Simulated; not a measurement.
Program: an electronic-structure code.

input.yaml

```yaml
crystal:
  lattice:
    - [6.887311, 0.0, 0.0]
    - [0.0, 6.887311, 0.0]
    - [0.0, 0.0, 6.887311]
  atoms:
    - { symbol: O, position: [0.30915765, 0.9750439, 0.05217085] }
    - { symbol: H, position: [0.4334885, 0.91471724, 0.02311823] }
    - { symbol: H, position: [0.20984948, 0.90849175, -0.03070165] }
    - { symbol: O, position: [0.72140919, 0.88680709, 0.96785679] }
    - { symbol: H, position: [0.7169338, 0.74574047, 0.98196662] }
    - { symbol: H, position: [0.82558033, 0.9375293, 1.04403124] }
    - { symbol: O, position: [0.98575505, 0.0944303, 0.85989377] }
    - { symbol: H, position: [0.99207976, -0.03535485, 0.80363996] }
    - { symbol: H, position: [1.11167431, 0.13989643, 0.85927711] }
    - { symbol: O, position: [0.20503148, 0.43247774, 0.82429032] }
    - { symbol: H, position: [0.09178401, 0.50296859, 0.78738236] }
    - { symbol: H, position: [0.28808935, 0.53254347, 0.88648876] }
    - { symbol: O, position: [0.90105786, 0.55271485, 0.21542458] }
    - { symbol: H, position: [0.74565495, 0.53385591, 0.26278729] }
    - { symbol: H, position: [0.93802279, 0.43015204, 0.16082231] }
    - { symbol: O, position: [0.26560311, 0.09739812, 0.4923466] }
    - { symbol: H, position: [0.18272047, 0.05500811, 0.3945729] }
    - { symbol: H, position: [0.18163185, 0.14566484, 0.59083861] }
    - { symbol: O, position: [0.87126779, 1.07075055, 0.47690223] }
    - { symbol: H, position: [0.798635, 1.1947014, 0.45153196] }
    - { symbol: H, position: [0.79570589, 0.97496094, 0.51330865] }
    - { symbol: O, position: [0.61450594, 0.43562469, 0.82728066] }
    - { symbol: H, position: [0.58368091, 0.50826703, 0.71494851] }
    - { symbol: H, position: [0.53984146, 0.31652205, 0.8486733] }
    - { symbol: O, position: [0.55898141, 0.77862203, 0.41824443] }
    - { symbol: H, position: [0.50047437, 0.90888959, 0.4261778] }
    - { symbol: H, position: [0.52570061, 0.74041275, 0.54517124] }
    - { symbol: O, position: [0.55971257, 0.36820973, 0.25849789] }
    - { symbol: H, position: [0.55440881, 0.26092297, 0.15415446] }
    - { symbol: H, position: [0.49615246, 0.30458705, 0.3673994] }
    - { symbol: O, position: [0.1754578, 0.68299842, 0.39720101] }
    - { symbol: C, position: [0.16931127, 0.75238111, 0.57097751] }
    - { symbol: O, position: [0.01594531, 0.74461083, 0.6591003] }
    - { symbol: H, position: [0.02268446, 0.63033962, 0.3458298] }
    - { symbol: H, position: [0.30597156, 0.79628268, 0.65948682] }
basis:
  ecutwfc: 420.0
kpoints:
  mp_grid: { grid: [1, 1, 1] }
hamiltonian:
  xc: pbe
  dispersion: d3bj
scf:
  occupations: { method: fermi_dirac, width: 0.05 }
  lower_state_search: "off"
  max_iter: 5
md:
  timestep: 0.75
  n_steps: 25
  ensemble: nvt_nose_hoover
  temperature: 1000.0
  initial_velocities: maxwell_boltzmann
  seed: 887059
  nose_hoover: { tau: 200.0, chain_length: 3 }
```

Command:

```bash
$ dft run input.yaml --threads 1 --pin off --max-ram 3072MiB --backend cpu --events-out ev --progress --plain --runs-dir out
```

**Question.** Does this input run?

**Answer.** The run did not converge.

```
[...]
Error: did not converge after 5 iterations: dr2 = 7.99e-5 (threshold 3.50e-8), under the density mixer `msr1`, which `scf.mixing.algorithm: auto` chose by the deck's other keys (type `scf.mixing.algorithm: msr1` to keep it); raise `scf.max_iter`, which need not help a stalled SCF, or adjust the mixing (`scf.mixing`) or, under a smearing, its width (`scf.occupations.width`, in either direction: another width is another result); this run sums exchange and correlation on more points than the dense …
```

Time and hardware: the PBE-D3(BJ) dynamics run behind this (35 atoms in its input) lasted 1.7 s of wall time on one thread of Arm Neoverse V2, with a peak memory of 0.34 GiB. The host was shared, and the program was a development build.
